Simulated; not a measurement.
Results of a calculation; reference values are marked as such.
Polarisability of the astatine ion At+, [Hg] 6p4, at imaginary frequency. Level of theory: scalar-relativistic Kohn-Sham, LB94 model potential, spin-polarised, spherical densities, finite nucleus; open shells are filled with parallel spins first (spin-orbit coupling, left out, can overturn this in heavy ions); Fermi nuclear charge, rms radius 5.5391 fm (a radial shooting solver on a logarithmic mesh with Libxc functionals). Response by self-consistent Sternheimer equations with the Hartree and adiabatic LDA kernel, the relativistic mass of each level held fixed and spin-orbit coupling left out.

| w (hartree) | alpha1(iw) (bohr^3) |
|---|---|
| 0.00266 | 23.04 |
| 0.0143 | 23.02 |
| 0.0360 | 22.92 |
| 0.0697 | 22.59 |
| 0.118 | 21.80 |
| 0.186 | 20.24 |
| 0.280 | 17.68 |
| 0.413 | 14.21 |
| 0.605 | 10.39 |
| 0.892 | 6.938 |
| 1.35 | 4.286 |
| 2.12 | 2.443 |
| 3.59 | 1.208 |
| 6.94 | 0.4514 |
| 17.5 | 0.1058 |

Static values: alpha1 = 23.04 bohr^3 (3.414 angstrom^3; uncoupled 37.24). C6 = 226.2, triple-dipole C9 = 3670 atomic units. One-pole (London) frequency 4 C6 / (3 alpha1^2) = 0.568 hartree, against 0.720 for minus the highest occupied eigenvalue.

The calculation behind this took 2.2 s on one thread (processor not recorded).
